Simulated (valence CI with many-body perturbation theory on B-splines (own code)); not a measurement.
Cm⁵⁶⁺: calculated level list

Method: valence CI with perturbative core correlation (CI+MBPT): four valence electrons over a frozen Dirac-Fock core [Kr], a basis of 7 s, 7 p, 8 d, 6 f, 4 g, 1 h functions for each j, with the one-electron correlation potential Σ1 (screened to all orders), the two-electron term Σ2, the three-electron term Σ3, Breit, model QED; selected single and double excitations, second order for the rest, scaled by the run's own slope (own B-spline code, finite nucleus).

No measured spectrum was set against this ion. As an estimate, large intervals hold to a few tenths of a per cent, small ones and those within an open d or f shell to about a per cent. The list stops below the first excitations out of the core. Only levels of the ground parity were solved; by the run's estimate the other parity begins above the list, which can be wrong where configurations are misplaced.

Levels 1 to 19 of 19, with energies above the lowest level, (4d3/2^4) J=0. "Leading %" is the weight of the configuration and term that name the level; weights of strongly mixed levels are sums over their largest components and can fall short, so below about 35 % the name and the second component can differ from the true leading terms, or belong to a minority configuration. In the jj column 3d3/2^4 stands for four electrons in 3d with j = 3/2.

```
No.  Configuration  Term  J  E (cm⁻¹)  Leading %               Leading jj  Second component      g
  1            4d4    3P  0         0         61           4d3/2^4 (99 %)       23 % 4d4 5D       
  2            4d4    5D  1    542240         53    4d3/2^3 4d5/2 (100 %)       46 % 4d4 3P  1.493
  3            4d4    3F  4    600180         27    4d3/2^3 4d5/2 (100 %)       26 % 4d4 1G  1.051
  4            4d4    5D  2    615860         24     4d3/2^3 4d5/2 (98 %)       21 % 4d4 1D  1.172
  5            4d4    3F  3    629030         32     4d3/2^3 4d5/2 (99 %)       20 % 4d4 3G  1.092
  6            4d4    5D  2   1122500         60   4d3/2^2 4d5/2^2 (99 %)       14 % 4d4 3P  1.341
  7            4d4    5D  0   1125000         68   4d3/2^2 4d5/2^2 (99 %)       24 % 4d4 1S       
  8            4d4    3H  4   1141500         40   4d3/2^2 4d5/2^2 (99 %)       32 % 4d4 5D  1.133
  9            4d4    5D  3   1147800         48   4d3/2^2 4d5/2^2 (98 %)       27 % 4d4 3G  1.194
 10            4d4    3H  5   1166800         65  4d3/2^2 4d5/2^2 (100 %)       34 % 4d4 3G  1.082
 11            4d4    1I  6   1183300         56  4d3/2^2 4d5/2^2 (100 %)       44 % 4d4 3H  1.064
 12            4d4    3D  1   1189500         46   4d3/2^2 4d5/2^2 (99 %)       37 % 4d4 3P  1.028
 13            4d4    3F  3   1200400         45   4d3/2^2 4d5/2^2 (99 %)       24 % 4d4 3G  1.042
 14            4d4    3G  4   1208000         50   4d3/2^2 4d5/2^2 (99 %)       41 % 4d4 1G  1.032
 15            4d4    3F  2   1214300         34   4d3/2^2 4d5/2^2 (99 %)       29 % 4d4 3P  1.065
 16            4d4    3F  2   1271100         55   4d3/2^2 4d5/2^2 (99 %)       27 % 4d4 3P  0.958
 17            4d4    3F  4   1293600         64   4d3/2^2 4d5/2^2 (99 %)       31 % 4d4 1G  1.169
 18            4d4    1D  2   1353500         52   4d3/2^2 4d5/2^2 (98 %)       23 % 4d4 3P  1.081
 19            4d4    1S  0   1432900         58   4d3/2^2 4d5/2^2 (97 %)       42 % 4d4 3P
```

The ionisation energy to 4d3 2D_3/2 of the next ion comes out as 3516.4 eV (NIST: 3515 ± 5 eV (theoretical)). All 19 levels together are meant to be complete up to 1586600 cm⁻¹.

Time and hardware: the run behind this took 51 s of wall time on one thread of Arm Neoverse V1. The host was shared, so the time is rough.
